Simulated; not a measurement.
A nudged elastic band was laid between two geometries of CH6BN + FH (11 atoms, charge 0, multiplicity 1).

Theory: RHF/def2-SVP.

```yaml
movable_images: 7
climbing_image: yes
spring: 5.0 eV/Å²
optimiser: quadratic models (default)
start_path: through a guess of the saddle point
force_threshold: 0.03 eV/Å
iteration_limit: 60
end_points: relaxed
```

Image 0:

```xyz
11
Properties=species:S:1:pos:R:3
B -0.138 0.347 0.204
N -0.112 0.008 1.574
H -0.951 -0.166 2.093
H 0.671 0.228 2.157
H 0.899 0.712 -0.286
C -1.452 0.231 -0.665
H -2.324 -0.129 -0.114
H -1.698 1.210 -1.091
H -1.284 -0.437 -1.515
F 0.625 -2.725 0.891
H 0.404 -1.897 1.195
```

Image 8:

```xyz
11
Properties=species:S:1:pos:R:3
B -0.010 -0.566 0.000
N -0.004 -0.259 1.673
H -0.839 -0.630 2.101
H 0.053 0.725 1.877
H 1.046 -0.076 -0.373
C -1.348 0.097 -0.600
H -2.262 -0.325 -0.163
H -1.384 1.185 -0.469
H -1.397 -0.091 -1.676
F -0.005 -1.959 -0.013
H 0.791 -0.720 2.086
```

(1) Which bonds break or form, and what moves?

(2) Give the energies along the band, and the barrier.

(3) What is the geometry of the highest image?

Results:

(1) Bonds broken: F10–H11. Bonds formed: B1–F10, N2–H11. CH6BN + FH becomes CH7BFN.

(2) The run converged. The highest image is number 4 of 0 to 8, 24.5 kcal/mol above the first end and 40.2 kcal/mol above the last; the last end lies 15.7 kcal/mol below the first. Neighbouring images differ by up to 1.4 eV, so the band resolves the path poorly. A vibrational analysis at the climbing image gives one clearly imaginary mode, 1517i cm⁻¹: a first-order saddle point. The orbitals stay closed-shell, which can raise the energy where a bond breaks towards radicals; this wasn't checked here.

```json
{"image": "0", "path coordinate (Å)": "0.00", "energy (kcal/mol)": "0.0", "F10–H11 (Å)": "0.91", "B1–F10 (Å)": "3.24", "N2–H11 (Å)": "2.01"}
{"image": "1", "path coordinate (Å)": "0.45", "energy (kcal/mol)": "0.3", "F10–H11 (Å)": "0.91", "B1–F10 (Å)": "3.06", "N2–H11 (Å)": "2.01"}
{"image": "2", "path coordinate (Å)": "0.91", "energy (kcal/mol)": "1.8", "F10–H11 (Å)": "0.91", "B1–F10 (Å)": "2.71", "N2–H11 (Å)": "1.93"}
{"image": "3", "path coordinate (Å)": "1.36", "energy (kcal/mol)": "9.4", "F10–H11 (Å)": "0.93", "B1–F10 (Å)": "2.24", "N2–H11 (Å)": "1.67"}
{"image": "4", "path coordinate (Å)": "1.82", "energy (kcal/mol)": "24.5", "F10–H11 (Å)": "1.12", "B1–F10 (Å)": "1.80", "N2–H11 (Å)": "1.28"}
{"image": "5", "path coordinate (Å)": "2.41", "energy (kcal/mol)": "-7.4", "F10–H11 (Å)": "1.77", "B1–F10 (Å)": "1.45", "N2–H11 (Å)": "1.02"}
{"image": "6", "path coordinate (Å)": "3.00", "energy (kcal/mol)": "-14.4", "F10–H11 (Å)": "2.29", "B1–F10 (Å)": "1.39", "N2–H11 (Å)": "1.01"}
{"image": "7", "path coordinate (Å)": "3.59", "energy (kcal/mol)": "-15.3", "F10–H11 (Å)": "2.41", "B1–F10 (Å)": "1.39", "N2–H11 (Å)": "1.01"}
{"image": "8", "path coordinate (Å)": "4.19", "energy (kcal/mol)": "-15.7", "F10–H11 (Å)": "2.56", "B1–F10 (Å)": "1.39", "N2–H11 (Å)": "1.01"}
```

(3) 
```xyz
11
Properties=species:S:1:pos:R:3
B -0.009 -0.099 0.167
N -0.072 -0.213 1.699
H -0.964 -0.071 2.137
H 0.655 0.239 2.223
H 1.017 0.360 -0.250
C -1.373 0.065 -0.618
H -2.192 -0.508 -0.174
H -1.666 1.120 -0.623
H -1.271 -0.247 -1.659
F 0.331 -1.866 0.266
H 0.185 -1.398 1.276
```

Run time: 2.3 min on 1 thread of Arm Neoverse V2, on a shared host, peak memory 0.16 GiB.
